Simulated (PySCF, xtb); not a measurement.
C2H3BF3N, neutral, multiplicity 1. Atoms are numbered in the order given.

```xyz
10

B      0.0000     0.0000    -1.1966
F      1.3152    -0.1508    -1.4557
F     -0.5270     1.2144    -1.4557
F     -0.7882    -1.0636    -1.4557
C      0.0000     0.0000     3.2326
C      0.0000     0.0000     1.7792
N      0.0000     0.0000     0.6288
H     -0.5794     0.8580     3.6049
H      1.0328     0.0728     3.6049
H     -0.4534    -0.9308     3.6049
```
Charge 0, spin multiplicity 1.

Coordinates come from a B3LYP-D3(BJ)/def2-SVP optimisation. The structure was generated by enumeration; whether it is a known compound was not checked.

Method: PySCF with IEF-PCM-ωB97X/def2-SVP.

The values are the electrostatic part of the solvation free energy, E(continuum) − E(gas) at the gas-phase geometry, in a cavity of scaled van der Waals radii (PySCF's table); cavitation and dispersion terms are not included. In vacuum the orbital gap is 14.23 eV. The dipole moment in vacuum is 8.30 D.

Computed values in water (ε = 78.36), dimethylsulfoxide (ε = 46.83), chloroform (ε = 4.71):
```csv
solvent,ε,ΔG(elec) (kcal/mol),dipole (D),gap (eV)
water,78.36,-12.4,9.62,15.29
dimethylsulfoxide,46.83,-12.2,9.60,15.29
chloroform,4.71,-9.3,9.29,15.24
```

For comparison, GFN2-xTB/ALPB(water) (xtb, at the GFN2-xTB geometry, all terms of that model) gives -16.0 kcal/mol.
